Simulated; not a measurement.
Two members of one family (Series AlH2X), computed with an electronic-structure code in the gas phase. The two geometries come from different levels. Binding counts from free atoms in the multiplicity of their measured ground term, without zero-point energy. A dash marks a value that wasn't run or was left out as unsound. The structures are stationary points that may keep the symmetry of their start. Remarks come from the PBE and PBE0 runs and from stability tests at other levels; not every state was tested. HOMO above LUMO (over both spins in singlets and doublets, within one spin in higher multiplets; at PBE or PBE0), or a gap under 0.15 eV within one spin, warns that the state may not be the lowest or that an electron is smeared out.

First: AlH2(OEt) (singlet, charge 0, PBE-D4/def2-SVP geometry).

```xyz
11

Al    2.2889    0.4117   -0.2021
H     3.0599    0.8941    1.1103
H     3.0306   -0.1353   -1.5061
O     0.6021    0.5009   -0.2189
C    -0.7896    0.5054   -0.2015
C    -1.3542   -0.7993    0.3529
H    -1.1584    1.3599    0.4144
H    -1.1811    0.6691   -1.2346
H    -2.4631   -0.7773    0.3577
H    -1.0284   -1.6623   -0.2648
H    -1.0067   -0.9670    1.3927
```

| level | HOMO (eV) | LUMO (eV) | gap (eV) | vertical IE (eV) | vertical triplet (eV) | binding per atom (eV) |
| --- | --- | --- | --- | --- | --- | --- |
| PBE-D4/def2-SVP | -6.02 | -1.56 | 4.46 | – | – | 3.77 |
| PBE-D4/def2-TZVP | -6.13 | -1.68 | 4.45 | 9.17 | 4.41 | 3.74 |
| r2SCAN-D4/def2-TZVP | -6.43 | -1.31 | 5.12 | 9.32 | 4.55 | 3.71 |
| PBE0-D4/def2-TZVP | -7.54 | -0.92 | 6.63 | 9.57 | 4.85 | 3.69 |
| CAM-B3LYP-D4/def2-TZVP | -8.96 | -0.01 | 8.95 | – | – | 3.73 |

Second: AlH2(NMe2) (singlet, charge 0, PBE0-D4/def2-SVP geometry).

Cartesian coordinates in Å:
```
Al 0.8332 -1.6594 0.1547
H 2.2255 -1.8479 -0.5840
H 0.0853 -2.7736 1.0031
N 0.0358 -0.0687 0.0074
C -1.2318 0.2483 0.6184
C 0.5883 1.0369 -0.7360
H -1.1472 1.0943 1.3287
H -1.6280 -0.6150 1.1757
H -1.9930 0.5379 -0.1338
H 1.5555 0.7636 -1.1873
H -0.0831 1.3613 -1.5552
H 0.7596 1.9224 -0.0916
```

Estimate how these quantities change from the first to the second (second minus first).


| level | Δ HOMO (eV) | Δ LUMO (eV) | Δ gap (eV) | Δ vertical IE (eV) | Δ vertical triplet (eV) | Δ binding per atom (eV) |
| --- | --- | --- | --- | --- | --- | --- |
| PBE-D4/def2-SVP | 0.81 | 0.16 | -0.65 | – | – | -0.11 |
| PBE-D4/def2-TZVP | 0.86 | 0.16 | -0.70 | -0.77 | -0.41 | -0.11 |
| r2SCAN-D4/def2-TZVP | 0.97 | 0.11 | -0.86 | -0.99 | -0.68 | -0.13 |
| PBE0-D4/def2-TZVP | 1.09 | 0.13 | -0.96 | -1.17 | -0.83 | -0.11 |
| CAM-B3LYP-D4/def2-TZVP | 1.17 | 0.13 | -1.04 | – | – | -0.11 |

Remarks: gap within one spin near zero at PBE or PBE0 (triplet).

Wall times: PBE-D4/def2-SVP single point (2 runs, 11 to 12 atoms), 0.85 s each on 2 to 4 threads; CAM-B3LYP-D4/def2-TZVP single point (2 runs, 11 to 12 atoms), 1.9 to 2.3 s each on 2 to 4 threads; PBE-D4/def2-TZVP single point (6 runs, 11 to 12 atoms), 1.5 to 3.4 s each on 2 to 4 threads; PBE0-D4/def2-TZVP single point (6 runs, 11 to 12 atoms), 2 to 4.6 s each on 2 to 4 threads; PBE-D4/def2-SVP relaxation (11 atoms), 6 s on 2 threads; r2SCAN-D4/def2-TZVP single point (6 runs, 11 to 12 atoms), 2.8 to 6.5 s each on 2 to 4 threads; PBE0-D4/def2-SVP relaxation (12 atoms), 21 s on 4 threads. They ran on AMD EPYC 7R13 or Arm Neoverse V1. Launch command of the longest: `dft run in.yaml --threads 4 --pin off --events-out ev --progress --plain --max-ram 3916MiB`. Each time covers all that its run computed. The hosts were shared with other jobs. The program was a development build.
